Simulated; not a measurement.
The numbers below are computed, except where a source is named.
All-electron atom: Be3+ in 1s0.75 2p0.25 (fractional occupations, a model configuration).

Code: a radial shooting solver on a logarithmic mesh with Libxc functionals. Model: Dirac Kohn-Sham, LDA (Slater exchange, Perdew-Wang correlation), spin-unpolarised, spherical densities, point nucleus; open shells fill j = l - 1/2 first.

Energy parts (hartree):
| part | energy |
|---|---|
| total | -6.30389 |
| kinetic | 6.26760 |
| electron-nucleus | -12.76236 |
| Hartree | 0.87751 |
| exchange-correlation | -0.68665 |

Orbitals (lengths in bohr, moments of r in powers of bohr; r(90%) holds 90 % of the orbital's charge):
| orbital | occ. | eigenvalue (hartree) | <1/r> | <r> | r(90%) | <r^4> |
|---|---|---|---|---|---|---|
| 1s1/2 | 0.75 | -7.04088 | 3.955 | 0.3812 | 0.679 | 0.09634 |
| 2p1/2 | 0.25 | -1.44647 | 0.8980 | 1.402 | 2.25 | 10.61 |
| 2p3/2 | 0 | -1.44616 | 0.8977 | 1.403 | 2.25 | 10.62 |

The highest occupied level is 2p1/2 at -39.360 eV. Summed over all electrons, <r^2> = 0.7385 bohr^2, which gives a Langevin (diamagnetic) susceptibility term of -0.585 x 10^-6 cm^3/mol.

Run time: the run behind this needed 0.03 s (wall time) on one thread (processor not recorded).
